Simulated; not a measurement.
All-electron atom: Ac73+ in [Ne] 3s2 3p4.

Method: scalar-relativistic Kohn-Sham, r2SCAN, spin-polarised, spherical densities, finite nucleus; open shells are filled with parallel spins first (spin-orbit coupling, left out, can overturn this in heavy ions); meta-GGA in the generalised Kohn-Sham scheme; Fermi nuclear charge, rms radius 5.6697 fm; computed with a radial shooting solver on a logarithmic mesh with Libxc functionals.

Energy parts (eV):
total: -517464.50
kinetic: 624485.49
electron-nucleus: -1180373.19
Hartree: 44183.24
exchange-correlation: -5760.04

Orbitals (lengths in bohr, moments of r in powers of bohr; <r^-3> diverges for s and p1/2; r(max) is where P^2 peaks; r(90%) holds 90 % of the orbital's charge):
orbital	occ.	eigenvalue (eV)	r(90%)	r(max)	<r^2>	<r^-3>
1s up	1	-113607.3	0.0264	0.008615	0.0002871	-
1s down	1	-113592.5	0.0264	0.008614	0.0002871	-
2s up	1	-26063.04	0.0929	0.05055	0.004223	-
2s down	1	-26057.42	0.0928	0.05056	0.004221	-
2p up	3	-22925.33	0.0896	0.04274	0.003687	42240
2p down	3	-22913.89	0.0896	0.04276	0.003687	42210
3s up	1	-10393.70	0.212	0.1378	0.02419	-
3s down	1	-10358.28	0.212	0.1378	0.02424	-
3p up	3	-9482.034	0.217	0.1379	0.02470	11940
3p down	1	-9446.598	0.217	0.1379	0.02474	11920

The highest occupied level is 3p down at -9446.6 eV. Summed over all electrons, <r^2> = 0.1784 bohr^2, which gives a Langevin (diamagnetic) susceptibility term of -0.141 x 10^-6 cm^3/mol. Spin moment in Bohr magnetons: 2. The electron density at the nucleus is 5.294e+06 e/bohr^3 (large components only). The spin density at the nucleus is 0.7 e/bohr^3 (1s -406.6, 2s 188.3, 3s 218.9).

Cost: the calculation behind this needed 0.09 s of wall time on one thread (processor not recorded).
